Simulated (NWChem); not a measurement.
Species: AlH3OF2; SMILES of its parts O.[F][AlH][F]

```xyz
7

Al    -0.3391    -0.4929     0.0000
H     -0.4971    -2.0658     0.0000
F     -0.6192     0.3787     1.4288
F     -0.6192     0.3787    -1.4288
O      1.5969     0.0468     0.0000
H      1.6380     0.6412     0.7815
H      1.6380     0.6412    -0.7815
```
Atoms are numbered in this order, from 1.

Program: NWChem. Pople sets run with spherical d functions. Coordinates come from a PBE-D3(BJ)/def2-SVP optimisation.

Question: Taking TPSS/6-311++G** as the yardstick, which of these has the fewest basis functions while keeping “highest occupied level (eV)” within 0.05 eV of it: TPSS/6-31G*; TPSS/STO-3G; TPSS/6-31+G*; TPSS/6-311G**; TPSS/3-21G?

Answer: TPSS/6-31+G* (a larger set in the list lies outside the tolerance).
| level | basis functions | highest occupied level (eV) |
|---|---|---|
| TPSS/STO-3G | 27 | -1.07 |
| TPSS/3-21G | 46 | -7.27 |
| TPSS/6-31G* | 66 | -7.59 |
| TPSS/6-31+G* | 82 | -7.99 |
| TPSS/6-311G** | 98 | -7.80 |
| TPSS/6-311++G** | 117 | -8.00 |

The yardstick is one finite set, not the basis-set limit.
